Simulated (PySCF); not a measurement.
Ra: excitation energy

Ra [Rn] 7s2 (1S) → Ra [Rn] 6d2 (3F), as a difference of total energies. All numbers are calculated (PySCF 2.14, the spin-free X2C one-electron Hamiltonian (Gaussian nucleus), in aug-cc-pVDZ-X2C (9s8p6d1f, 70 functions)). Correlated levels: valence: [Rn] frozen. The calculations carry no spin-orbit coupling.

```json
{"method": "UHF", "excitation energy (cm⁻¹)": "27451"}
{"method": "MP2 (valence)", "excitation energy (cm⁻¹)": "30218"}
{"method": "SCS-MP2 (valence)", "excitation energy (cm⁻¹)": "30928"}
{"method": "CCSD (valence)", "excitation energy (cm⁻¹)": "31549"}
```

A first-order spin-orbit estimate (lowest level to lowest level, LS coupling) adds -0.126 eV.

With two correlated electrons CCSD is exact in that space.
